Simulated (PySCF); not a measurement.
## How methods differ on the ionisation energy of Mt⁷⁰⁺

Mt⁷⁰⁺ [Kr] 4d3 (4F) → Mt⁷¹⁺ [Kr] 4d2 (3F), as a difference of total energies. All numbers are calculated (PySCF 2.14, scalar relativity by spin-free X2C-1e, in an uncontracted even-tempered set (17 s from 12 bohr⁻², ratio 2.5; 14 p from 16 bohr⁻², ratio 2.5; 8 d from 16 bohr⁻², ratio 2.5; 4 f from 68 bohr⁻², ratio 2.7; 3 g from 100 bohr⁻², ratio 2.7)). Correlated levels: outer shells: [Ar] 3d10 frozen; virtual orbitals above 40 to 60 times the deepest correlated orbital energy dropped. The calculations carry no spin-orbit coupling.

```tsv
method	ionisation energy (eV)
UHF	5183.6
LDA	5185.0
PBE	5185.3
PBE0	5185.4
r2SCAN	5186.0
r2SCANh	5185.9
M06-L	5186.9
MP2 (outer shells)	5183.5
SCS-MP2 (outer shells)	5183.3
```

Spin-orbit coupling is strong in these open shells (close to jj coupling). The scalar numbers leave it out and a first-order estimate fails, so it can dominate the gap to the real levels.

Breit and QED terms and the two-electron picture change are absent.

For comparison: 5250 ± 60 eV (theoretical estimate listed by NIST; NIST Atomic Spectra Database, ionization energies).
